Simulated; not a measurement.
Mc, 115 electrons, occupied as [Rn] 5f14 6d9.75 7s2 7p3 7d0.25 (fractional occupations, a model configuration).

All-electron calculation, Dirac Kohn-Sham, LDA (Slater exchange, Perdew-Wang correlation), spin-unpolarised, spherical densities, finite nucleus; open shells fill j = l - 1/2 first; Fermi nuclear charge, rms radius 6.1 fm (estimated from 0.836 A^(1/3) + 0.57 fm). Program: a radial shooting solver on a logarithmic mesh with Libxc functionals.

Energy parts (eV):
total: -1386556.88
kinetic: 2043013.23
electron-nucleus: -3899074.01
Hartree: 489043.89
exchange-correlation: -19539.99

Orbitals (lengths in bohr, moments of r in powers of bohr):
| orbital | occ. | eigenvalue (eV) | <r^4> |
|---|---|---|---|
| 1s1/2 | 2 | -205746.5 | 5.261e-08 |
| 2s1/2 | 2 | -42370.58 | 6.167e-06 |
| 2p1/2 | 2 | -41439.91 | 3.125e-06 |
| 2p3/2 | 4 | -28805.94 | 0.00001039 |
| 3s1/2 | 2 | -11428.16 | 0.0002243 |
| 3p1/2 | 2 | -10940.55 | 0.0001780 |
| 3p3/2 | 4 | -7871.770 | 0.0004218 |
| 3d3/2 | 4 | -7074.624 | 0.0002519 |
| 3d5/2 | 6 | -6568.895 | 0.0003114 |
| 4s1/2 | 2 | -3311.316 | 0.004201 |
| 4p1/2 | 2 | -3065.316 | 0.003989 |
| 4p3/2 | 4 | -2182.981 | 0.008341 |
| 4d3/2 | 4 | -1793.079 | 0.007808 |
| 4d5/2 | 6 | -1655.002 | 0.009272 |
| 4f5/2 | 6 | -1144.013 | 0.007410 |
| 4f7/2 | 8 | -1103.012 | 0.008023 |
| 5s1/2 | 2 | -886.3034 | 0.05946 |
| 5p1/2 | 2 | -773.4830 | 0.06381 |
| 5p3/2 | 4 | -514.7430 | 0.1318 |
| 5d3/2 | 4 | -348.7050 | 0.1696 |
| 5d5/2 | 6 | -312.8357 | 0.2028 |
| 5f5/2 | 6 | -115.1552 | 0.3888 |
| 5f7/2 | 8 | -107.2006 | 0.4280 |
| 6s1/2 | 2 | -175.2752 | 0.9632 |
| 6p1/2 | 2 | -132.7106 | 1.233 |
| 6p3/2 | 4 | -74.9246 | 2.992 |
| 6d3/2 | 4 | -24.9922 | 8.477 |
| 6d5/2 | 5.75 | -20.0096 | 11.57 |
| 6f5/2 | 0 | -0.0865 | 1002000 |
| 6f7/2 | 0 | -0.0864 | 1002000 |
| 7s1/2 | 2 | -18.8117 | 34.96 |
| 7p1/2 | 2 | -9.3023 | 82.92 |
| 7p3/2 | 1 | -4.0570 | 364.8 |
| 7d3/2 | 0.25 | -0.2802 | 321500 |
| 7d5/2 | 0 | -0.2781 | 330100 |

The highest occupied level is 7d3/2 at -0.280 eV. The density falls to 0.001 e/bohr^3 at r = 4.61 bohr. Summed over all electrons, <r^2> = 204.3 bohr^2, which gives a Langevin (diamagnetic) susceptibility term of -162 x 10^-6 cm^3/mol. The electron density at the nucleus is 4.588e+07 e/bohr^3.

Run time: the calculation behind this took 0.36 s of wall time on one thread (processor not recorded).
